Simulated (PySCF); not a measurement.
Structure problem from calculated spectra and properties.

Formula: C4H6ClFO.

* UV, first state: lowest singlet excitation: 4.25 eV (291 nm, f = 0.000) [TDDFT PBE0/def2-SVPD]
* 13C NMR: chemical shifts (computed TMS as zero) by class: 206.9 (1 C), 85.4 (1 C), 59.0 (1 C), 44.9 (1 C) ppm [GIAO PBE0/pcSseg-1]
* Dipole: 0.74 D [PBE0/def2-SVPD]
* UV, strongest line: among the 6 lowest singlet transitions: S6 at 7.56 eV (164 nm, f = 0.015) [TDDFT PBE0/def2-SVPD]
* 1H NMR: chemical shifts (computed TMS as zero) by class: 10.20 (1 H), 5.60 (1 H), 4.60 (1 H), 4.14 (1 H), 3.14 (1 H), 2.87 (1 H) ppm [GIAO PBE0/pcSseg-1]
* Triplet: lowest triplet excitation (Tamm–Dancoff): 3.61 eV [TDA PBE0/def2-SVPD]
* Rotational structure: rotational constants A, B, C: 2.528, 1.441, 0.959 GHz [GFN2-xTB]
* NMR, other nuclei: isotropic shieldings of nuclei other than C and H, by class: -361 (1 O), 432 (1 F), 893 (1 Cl) ppm [GIAO PBE0/pcSseg-1]
* Polarisability: 65.4 au [PBE0/def2-SVPD]

Gas-phase values; electronic properties from PySCF, density fitting. Levels stand in brackets. One conformer (not necessarily the lowest) at the GFN2-xTB geometry, without solvent, vibrations or thermal averaging. Each NMR value is the plain mean over a class of atoms that symmetry, rotation or inversion makes alike.

**Question.** What is the compound? Reason from the data.

**Answer.** Numbering: `[O:1]=[CH:2][C@@H:3]([CH2:4][F:5])[CH2:6][Cl:7]`. Its formula, C4H6ClFO, gives 1 degree of unsaturation: 0 rings and 1 π bond in the structure found. 4 carbons fall into 4 classes; from least to most shielded: aldehyde carbon [C2] (206.9 ppm), sp3 C–F carbon [C4] (85.4 ppm), sp3 carbon next to a carbonyl [C3] (59.0 ppm), sp3 C–Cl carbon [C6] (44.9 ppm). Hydrogen classes from least to most shielded: 1 H on an aldehyde carbon, C2 (10.20 ppm), 1 H on an sp3 C–F carbon, C4 (5.60 ppm), 1 H on an sp3 C–F carbon, C4 (4.60 ppm), 1 H on an sp3 C–Cl carbon, C6 (4.14 ppm), 1 H on an sp3 C–Cl carbon, C6 (3.14 ppm), 1 H on an sp3 carbon next to a carbonyl, C3 (2.87 ppm). The other shieldings belong to: -361 ppm, aldehyde oxygen [O1]; 432 ppm, alkyl fluorine [F5]; 893 ppm, alkyl chlorine [Cl7]. S1 is mainly HOMO→LUMO (weight 0.97); the largest Löwdin shares of the orbital it empties are 0.54 on the aldehyde oxygen, 0.15 on the aldehyde carbon, 0.11 on the sp3 carbon next to a carbonyl and 0.09 on the formyl hydrogen, of the orbital it fills 0.40 on the aldehyde carbon, 0.35 on the aldehyde oxygen, 0.08 on the sp3 carbon next to a carbonyl and 0.06 on the formyl hydrogen. The optimised geometry has point group C1 and is an asymmetric top. Structure: `O=C[C@@H](CF)CCl`. Computed isomers that give other values at the same levels: `C[C@H](CF)C(=O)Cl` (13C chemical shifts (computed TMS as zero) by class: 187.4 (1 C), 87.4 (1 C), 57.1 (1 C), 15.8 (1 C) ppm); `F[C@@H](Cl)[C@@H]1CCO1` (13C chemical shifts (computed TMS as zero) by class: 114.5 (1 C), 86.1 (1 C), 69.2 (1 C), 27.0 (1 C) ppm); `CC[C@H](F)C(=O)Cl` (13C chemical shifts (computed TMS as zero) by class: 186.6 (1 C), 98.0 (1 C), 31.3 (1 C), 9.9 (1 C) ppm). The assignments are read from this structure; whether some other isomer fits the data as well wasn't checked. The mirror image fits equally.

Conformer computed: `[O:1]=[CH:2][C@@H:3]([CH2:4][F:5])[CH2:6][Cl:7]`: O1–C2–C3–C4 -130°, C2–C3–C4–F5 -62°, C2–C3–C6–Cl7 172°.

Wall times with 13 atoms in the input: PBE0/pcSseg-1 NMR shielding (4 runs), 14 to 58 s each; TDDFT PBE0/def2-SVPD, 31 s. They ran on one thread of Arm Neoverse N1 or Intel Xeon 6975P-C (where recorded). This isn't a like-for-like benchmark. Some hosts were shared with other jobs, which can slow a run.
